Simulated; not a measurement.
System: BClF, charge 0, doublet. BClF (SMILES F[B]Cl, doublet).
B3LYP-D3(BJ)/def2-TZVP minimum from the program:
```xyz
3

B      0.2874    -0.7565     0.1075
F      0.3091    -0.8065     1.4102
Cl    -0.2482     0.6494    -0.7782
```
Charge 0, spin multiplicity 2.

Atomisation energy term by term, kcal/mol (programs: the program). Open shells are spin-unrestricted; no spin-orbit coupling. Correlated methods leave the cores frozen. Rows without X2C or -DK are non-relativistic. CBS(X,Y): correlation extrapolated as X^-3, Hartree-Fock from the larger set (Q,5: extrapolated as (X+1)exp(-9√X)). A bracket is a step between two methods taken in the basis named. '+ core + X2C': CCSD(T) terms for core correlation (cc-pwCVTZ, 1s frozen past Ne) and scalar relativity (cc-pVTZ-DK). Where a partner has so few electrons that a lower coupled-cluster level is exact, that level stands in.

| term | basis | kcal/mol |
|---|---|---|
| Hartree-Fock | CBS(cc-pV(Q+d)Z,cc-pV(5+d)Z) | 192.32 |
| CCSD correlation | CBS(cc-pV(Q+d)Z,cc-pV(5+d)Z) | 49.77 |
| (T) | CBS(cc-pV(Q+d)Z,cc-pV(5+d)Z) | 6.44 |
| CCSDT(Q) - CCSD(T) | cc-pV(T+d)Z | 0.09 |
| core correlation | cc-pwCVTZ | 1.24 |
| scalar relativity | X2C, cc-pVTZ-DK | -0.43 |
| minus zero-point energy | B3LYP-D3(BJ)/def2-TZVP, harmonic | -3.57 |
| sum: D0 |  | 245.9 |

The step beyond CCSD(T) by other levels: CCSDT(Q) in cc-pV(D+d)Z 0.43 kcal/mol.
